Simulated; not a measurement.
Reactions of CH₅OPS, SMILES `OCSP`.

Computed with an electronic-structure code on PBE0-D4/def2-TZVP structures; ΔE is electronic, products minus reactants. CBS: MP2 limit from def2 TZ/QZ plus the TZ coupled-cluster correction, frozen cores. This one scheme is used for every species. Functionals use def2-TZVPP. Elements past krypton have def2 core potentials. For Ge, Te outer-core shells are correlated without core-valence functions, which leaves a few kJ/mol of doubt a bond. Scalar relativity is left out up to krypton. Each species was taken in one conformer, which may not be the lowest.

```csv
reaction,PBE-D4 (kJ/mol)
`OCSP` + CH₃SH → `CSP` + `OCS`,12
`OCSP` + `N=C=O` → `O=C=NCO` + `PS`,14
`OCSP` + disiloxane → `[SiH3]OP` + `OCS[SiH3]`,69
`OCSP` + `N=C(F)F` → `FC(F)=NP` + `OCS`,51
`OCSP` + H₂Te → `P[TeH]` + `OCS`,-9
`OCSP` + `BS[SiH2]C` → `C[SiH2]SP` + `BSCO`,-11
`OCSP` + `NBO` → `OBNCO` + `PS`,16
`OCSP` + `O[SiH]([SiH3])[GeH3]` → `O[SiH]([SiH3])P` + `OC[S][GeH3]`,-36
`OCSP` + `N=C=O` → `O=C=NP` + `OCS`,41
`OCSP` + `O=C=N[SiH3]` → `O=C=NP` + `OCS[SiH3]`,49
```

Q: Give the CCSD(T)/CBS values in the same order. (Estimate.)

A: The calculation gave: 9, 11, 75, 45, -16, -10, 11, -43, 31, 55 kJ/mol.

Largest T1 diagnostic: 0.018, for `N=C=O`.

Wall times of runs on species here (3 to 12 atoms): PBE-D4/def2-TZVPP single point (24 runs), 0.3 to 6 s each; PBE0-D4/def2-TZVP vibrational analysis (20 runs), 1.5 s to 4.5 min each. They ran on 2 to 4 threads of various AMD EPYC, Arm Neoverse and Intel Xeon processors (where recorded). Some hosts were shared, so the times are rough. The program was a development build.
